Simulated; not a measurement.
`C=C[SiH2][SiH3]` and `C=C[SiH2]I` differ in one atom or group.

PBE0-D4/def2-TZVP geometries, multiplicity 1. Each molecule was computed in one conformer, which needn't be the lowest.

Elements past krypton have def2 core potentials.

```
                                      property  `C=C[SiH2][SiH3]`
            HOMO energy (PBE0/def2-TZVPP) / eV              -7.63
         HOMO–LUMO gap (B3LYP/def2-TZVPP) / eV               6.57
       HOMO–LUMO gap (ωB97M-V/def2-TZVPP) / eV              11.06
          HOMO–LUMO gap (PBE0/def2-TZVPP) / eV               6.98
zero-point energy (PBE0-D4/def2-TZVP) / kJ/mol              220.4
           HOMO energy (B3LYP/def2-TZVPP) / eV              -7.43
```

(1) Give the same properties after the change, and the shifts. (Best estimate.)

Results:

(1) Computed: 
| property | `C=C[SiH2]I` | shift |
| --- | --- | --- |
| HOMO energy (PBE0/def2-TZVPP) / eV | -7.52 | 0.11 |
| HOMO–LUMO gap (B3LYP/def2-TZVPP) / eV | 5.94 | -0.63 |
| HOMO–LUMO gap (ωB97M-V/def2-TZVPP) / eV | 10.48 | -0.58 |
| HOMO–LUMO gap (PBE0/def2-TZVPP) / eV | 6.38 | -0.60 |
| zero-point energy (PBE0-D4/def2-TZVP) / kJ/mol | 158.6 | -61.8 |
| HOMO energy (B3LYP/def2-TZVPP) / eV | -7.27 | 0.16 |

With PBE0 the HOMO rises by 0.11 eV and the LUMO falls by 0.48 eV, so the gap narrows by about 0.59 eV. PBE moves the HOMO by 0.18 eV and ωB97M-V by 0.06 eV. The zero-point energy changes by -61.8 kJ/mol with -9 modes.

B3LYP here is the variant with VWN-RPA as its local correlation; programs differ in this.

Spin–orbit coupling is left out; it splits and shifts lone-pair levels of the heavy atoms by tenths of an eV.

Positive LUMOs are unbound, so they and the gaps depend on the basis.

Wall-clock times of runs on species here (9 to 12 atoms): PBE0-D4/def2-TZVPP single point (2 runs), 2.2 to 2.6 s each; B97M-V/def2-TZVPP single point (2 runs), 5.5 to 9 s each; wB97M-V/def2-TZVPP single point (2 runs), 7 to 10 s each; PBE0-D4/def2-TZVP relaxation (2 runs), 15 to 30 s each; PBE0-D4/def2-TZVP vibrational analysis (2 runs), 1.8 min each. They ran on 4 threads of Arm Neoverse V1 (where recorded). Some hosts were shared, so the times are rough. The program was a development build.
